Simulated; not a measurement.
Input (CCSD(T)/aug-cc-pV(Q+d)Z):
A basis named .json is the Basis Set Exchange file of that set.

Input:
```yaml
crystal:
  periodic: [false, false, false]
  atoms:
    - {symbol: O, position_ang: [-0.00000000, -0.00000000, -0.89733765]}
    - {symbol: Si, position_ang: [0.00000000, 0.00000000, 0.64592666]}
    - {symbol: H, position_ang: [-0.00000000, -0.00000000, -1.86427210]}
basis:
  gaussian:
    orbitals: aug-cc-pV_Q+d_Z.json
total_charge: 1
magnetization: {spin_polarized: true, initial_magnetization: 2}
correlation: {method: ccsd_t, electrons: outside_noble_gas}
```

Output:

```
Functional definition: HF
integrals: 1.70 GiB planned
1327 factors; integrals over basis functions are off by at most 1.3e-3 eV
mean field: 0.74 GiB planned
mean field evaluation 1: about -9896.4313 eV, gradient 5.3e1 eV
mean field evaluation 2: about -9896.4318 eV, gradient 5.3e1 eV
mean field evaluation 4: about -9906.0432 eV, gradient 4.0e0 eV
mean field evaluation 8: about -9906.2086 eV, gradient 1.8e-1 eV
mean field evaluation 16: about -9906.1873 eV, gradient 1.1e0 eV
mean field evaluation 32: about -9904.1492 eV, gradient 6.5e-4 eV
mean field evaluation 64: about -9906.2137 eV, gradient 1.8e-3 eV
mean field evaluation 96: about -9904.1492 eV, gradient 1.9e-3 eV
mean field evaluation 128: about -9903.8417 eV, gradient 4.8e-1 eV
mean field evaluation 160: about -9900.6111 eV, gradient 7.7e-3 eV
mean field evaluation 192: about -9903.6884 eV, gradient 1.2e1 eV
mean field evaluation 224: about -9903.8503 eV, gradient 8.5e-3 eV
mean field evaluation 256: about -9900.6095 eV, gradient 1.4e-1 eV
mean field evaluation 288: about -9906.2091 eV, gradient 7.9e-2 eV
mean field evaluation 320: about -9899.7702 eV, gradient 3.4e0 eV
mean field evaluation 352: about -9898.0265 eV, gradient 3.2e0 eV
mean field evaluation 384: about -9897.6651 eV, gradient 2.8e-3 eV
mean field evaluation 416: about -9897.6651 eV, gradient 5.4e-3 eV
mean field evaluation 448: about -9897.5547 eV, gradient 1.1e-3 eV
mean field evaluation 480: about -9897.1368 eV, gradient 4.1e0 eV
mean field evaluation 512: about -9897.0551 eV, gradient 2.2e-4 eV
mean field evaluation 544: about -9904.9631 eV, gradient 1.3e1 eV
mean field evaluation 576: about -9904.1491 eV, gradient 3.5e-2 eV
mean field evaluation 608: about -9900.1003 eV, gradient 4.1e0 eV
mean field -9906.20925035 eV, -364.0464752805 hartree, gradient 2.0e-6 eV, S^2 2.004592; 5 other end points of the search recorded, 0 dependent functions left out
determinant -9906.20925035 eV, -364.0464752805 hartree, with singles and doubles -9914.73561607 eV, -364.3598134414 hartree
determinant -9904.14915221 eV, -363.9707680701 hartree, with singles and doubles -9912.35313819 eV, -364.2722589942 hartree
determinant -9903.85031086 eV, -363.9597858531 hartree, with singles and doubles -9912.08685390 eV, -364.2624732272 hartree
6 core orbitals not correlated
reference -9906.20925035 eV, -364.0464752805 hartree; 6, 4 occupied and 203, 205 virtual orbitals, 1327 factors
second order -8.32889156 eV of doubles, -0.00000000 eV of singles
coupled cluster: 2.08 GiB planned
cycle   1  -8.39677144 eV  change   -8.5e-1 eV  update   2.3e-2
cycle   2  -8.43107718 eV  change   -3.4e-2 eV  update   6.8e-3
cycle   3  -8.43199172 eV  change   -9.1e-4 eV  update   4.2e-3
cycle   4  -8.43243458 eV  change   -4.4e-4 eV  update   1.6e-3
cycle   5  -8.43357818 eV  change   -1.1e-3 eV  update   7.4e-4
cycle   6  -8.43374381 eV  change   -1.7e-4 eV  update   2.6e-4
cycle   7  -8.43364619 eV  change    9.8e-5 eV  update   1.1e-4
cycle   8  -8.43366900 eV  change   -2.3e-5 eV  update   4.8e-5
cycle   9  -8.43364152 eV  change    2.7e-5 eV  update   1.8e-5
cycle  10  -8.43363491 eV  change    6.6e-6 eV  update   5.8e-6
perturbative correction -0.33858733 eV, -0.0124428549 hartree
Total energy: -9914.98147259 eV, -364.3688485019 hartree
```
